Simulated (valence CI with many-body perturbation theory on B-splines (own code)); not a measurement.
**Energy levels of Rg⁴⁰⁺**

Level of theory: configuration interaction combined with many-body perturbation theory (CI+MBPT): three valence electrons over a frozen Dirac-Fock core [Xe] 4f14, a basis of 7 s, 7 p, 8 d, 6 f, 4 g, 1 h functions for each j, with the one-electron correlation potential Σ1, the two-electron term Σ2, the three-electron term Σ3, Breit, model QED; selected CI, second order for the rest, scaled by the run's own slope (own B-spline code, finite nucleus).

No measured spectrum was set against this ion. As an estimate, large intervals hold to a few tenths of a per cent, small ones and those within an open d or f shell to about a per cent. The list stops below the first excitations out of the core. The start configuration was taken from a lighter ion of the sequence.

Levels 1 to 19 of 19, with energies above the lowest level, (5d3/2^3) J=3/2. "Leading %" is the weight of the configuration and term that name the level; weights of strongly mixed levels are sums over their largest components and can fall short. In the jj column 3d3/2^4 stands for four electrons in 3d with j = 3/2. Lifetimes count E1, E2, E3, M1 and M2 decay at the calculated energies, and are blank where another channel may lead or the interval is too uncertain; long ones can be off by a factor of two.

```
No.  Configuration  Term     J  E (eV)  Leading %      g  Lifetime  Second component             Leading jj
  1            5d3    2D   3/2    0.00         42  0.755                 40 % 5d3 4F         5d3/2^3 (99 %)
  2            5d3    4F   5/2   35.64         79  1.063   1.93 μs       18 % 5d3 2D  5d3/2^2 5d5/2 (100 %)
  3            5d3    4P   3/2   37.30         38  1.161   2.48 μs       34 % 5d3 4F  5d3/2^2 5d5/2 (100 %)
  4            5d3    4P   1/2   39.10         56  1.786   6.54 μs       44 % 5d3 2P  5d3/2^2 5d5/2 (100 %)
  5            5d3    2H   9/2   39.10         49  1.029    8900 s       40 % 5d3 2G  5d3/2^2 5d5/2 (100 %)
  6            5d3    2G   7/2   39.16         50  1.036    579 μs       26 % 5d3 4F   5d3/2^2 5d5/2 (99 %)
  7            5d3    2D   5/2   46.66         50  1.211   25.5 μs       25 % 5d3 4P   5d3/2^2 5d5/2 (99 %)
  8            5d3    4F   7/2   74.13         72  1.142   1.13 μs       26 % 5d3 2G  5d3/2 5d5/2^2 (100 %)
  9            5d3    4F   9/2   75.92         48  1.134   1.91 μs       40 % 5d3 2H   5d3/2 5d5/2^2 (99 %)
 10            5d3    4P   3/2   77.09         40  1.103   1.03 μs       36 % 5d3 2D  5d3/2 5d5/2^2 (100 %)
 11            5d3    2P   1/2   78.05         56  1.543   1.51 μs       44 % 5d3 4P  5d3/2 5d5/2^2 (100 %)
 12            5d3    4P   5/2   78.14         48  1.336   1.77 μs       30 % 5d3 2D   5d3/2 5d5/2^2 (99 %)
 13            5d3    2H  11/2   78.95        100  1.087   4.96 μs                    5d3/2 5d5/2^2 (100 %)
 14            5d3    2F   7/2   81.42         74  1.080   3.90 μs       24 % 5d3 2G   5d3/2 5d5/2^2 (99 %)
 15            5d3    2F   5/2   81.46         44  1.077   3.08 μs       44 % 5d3 2D   5d3/2 5d5/2^2 (99 %)
 16            5d3    2D   3/2   87.84         84  0.855   2.25 μs       12 % 5d3 2P   5d3/2 5d5/2^2 (99 %)
 17            5d3    2G   9/2  114.38         47  1.179    993 ns       42 % 5d3 4F        5d5/2^3 (100 %)
 18            5d3    2P   3/2  118.27         45  1.172    958 ns       37 % 5d3 2D         5d5/2^3 (99 %)
 19            5d3    2D   5/2  121.50         57  1.180    853 ns       21 % 5d3 2F         5d5/2^3 (99 %)
```

The ionisation energy to 5d2 3F_2 of the next ion comes out as 1474.1 eV. All 19 levels together are meant to be complete up to 129.59 eV.

Cost: the calculation behind this took 47 s of wall time on one thread of Intel Xeon at 2.3 GHz. The host was shared, so the time is rough.
